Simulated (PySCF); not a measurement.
**Spinor energies of Pa⁶⁷⁺ (protactinium, charge +67)**

Start: [Ar] 3d6; 3d3/2 filled at m_j = -3/2, -1/2, +1/2, +3/2; 3d5/2 filled at m_j = +3/2, +5/2. Calculated with PySCF 2.14 in an even-tempered Gaussian basis (15 s from 23 bohr⁻², ratio 2.8; 13 p from 30 bohr⁻², ratio 2.8; 8 d from 30 bohr⁻², ratio 2.8; 3 f from 100 bohr⁻², ratio 3): generalised Hartree-Fock with the X2C-1e Hamiltonian and a Gaussian nucleus; one run each with spin-orbit coupling (SO) switched off, then screened by Boettger's factors.

```csv
spinor shell,electrons,"ε, spin-free (eV)","ε, screened SO (eV)",weight of nominal j (screened SO),"rms radius, screened SO (bohr)"
1s1/2,2,-118196.9,-118117.1,1.000,0.0155
2s1/2,2,-26030.6,-26001.6,1.000,0.0626
2p1/2,2,-22558.8,-25256.6,1.000,0.0525
2p3/2,4,-22558.8,-21577.6,1.000,0.0617
3s1/2,2,-9747.2,-9738.1,1.000,0.156
3p1/2,2,-8742.2,-9435.9,1.000,0.147
3d3/2,4,-7963.4,-8065.6,0.998,0.140
3d5/2,2,-7963.4,-7873.5,0.998,0.144
```

Problem. Where does 3p3/2 lie, and what is the 3p spin-orbit splitting (screened SO)?

Solution. At -8481.8 eV, 954.09 eV above 3p1/2.

| quantity | spin-free | screened SO |
| --- | --- | --- |
| E (hartree) | -22586.10135 | -22670.98372 |
| M_J | 4 | 4 |
| ⟨J²⟩ | 20.000 | 20.002 |
| ⟨L²⟩ | 6.000 | 13.839 |
| ⟨S²⟩ | 6.000 | 2.743 |

Each row is a mean over spinors that exchange with the open shell spreads, by up to 48.837 eV (3p3/2).

Breit and QED terms are absent; they matter most for the inner s and p1/2 levels.

Densities and radii are taken from the X2C orbitals without a picture-change correction, which distorts them close to the nucleus.

Without spin-orbit coupling the j labels of p, d and f shells carry no meaning; the spin-free column gives the mean over the occupied spinors of each nl shell.

Time and hardware: of two timed runs behind this, the shorter took 4.1 s of wall time and the longer 10 s, on one thread of Intel Xeon 6975P-C. The hosts were shared with other jobs, which can slow a run. Work shared with other runs, such as the integrals, isn't counted.
